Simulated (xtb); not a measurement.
Intended: scandium atom (Sc), doublet (GFN-xTB shapes and energies of metal compounds can be far from the true ones), atoms displaced at random by about 0.06 Å a coordinate, GFN2-xTB run with xtb.

Input for xtb:
```
$ xtb mol.xyz --gfn 2 --chrg 0 --uhf 1 --opt --iterations 3 --json

# file mol.xyz
1

Sc    -0.03286638    -0.02190244     0.08580789
```

Output, abridged:

```
          :  PC potential                    false          :
          :  electronic temp.          300.0000000     K    :
          :  accuracy                    1.0000000          :
          :  -> integral cutoff          0.2500000E+02      :
          :  -> integral neglect         0.1000000E-07      :
          :  -> SCF convergence          0.1000000E-05 Eh   :
          :  -> wf. convergence          0.1000000E-03 e    :
          :  Broyden damping             0.4000000          :
          :  net charge                          0          :
          :  unpaired electrons                  1          :
          ...................................................

 iter      E             dE          RMSdq      gap      omega  full diag
   1     -0.8541833 -0.854183E+00  0.141E+01    0.00       0.0  T
   2     -0.8541833  0.133227E-14  0.113E+01    0.00       0.0  T
   3     -0.8541833 -0.666134E-15  0.871E+00    0.00       0.0  T

   *** convergence criteria cannot be satisfied within 3 iterations ***

         #    Occupation            Energy/Eh            Energy/eV
      -------------------------------------------------------------
         1        2.0000           -0.3263714              -8.8810
         2        0.2000           -0.1836967              -4.9986 (HOMO)
         3        0.2000           -0.1836967              -4.9986 (LUMO)
         4        0.2000           -0.1836967              -4.9986
         5        0.2000           -0.1836967              -4.9986
         6        0.2000           -0.1836967              -4.9986
         7                         -0.0702270              -1.9110
       ...                                ...                  ...
ERROR STOP

Error termination. Backtrace:
         9                         -0.0702270              -1.9110
      -------------------------------------------------------------
                  HL-Gap            0.0000000 Eh            0.0000 eV
             Fermi-level           -0.2200239 Eh           -5.9872 eV

########################################################################
[ERROR] Program stopped due to fatal error
-3- Single point calculation terminated
-2- xtb_calculator_singlepoint: Electronic structure method terminated
-1- scf: Self consistent charge iterator did not converge
########################################################################

abnormal termination of xtb
```

### Question
What went wrong, and how is it mended?

### Answer
--iterations 3 is too few SCF cycles. The run doesn't converge: `-1- scf: Self consistent charge iterator did not converge`. Mend: leave the default.
```diff
-$ xtb mol.xyz --gfn 2 --chrg 0 --uhf 1 --opt --iterations 3 --json
+$ xtb mol.xyz --gfn 2 --chrg 0 --uhf 1 --opt --json
```
The mended run converges to -0.85418 Eh.
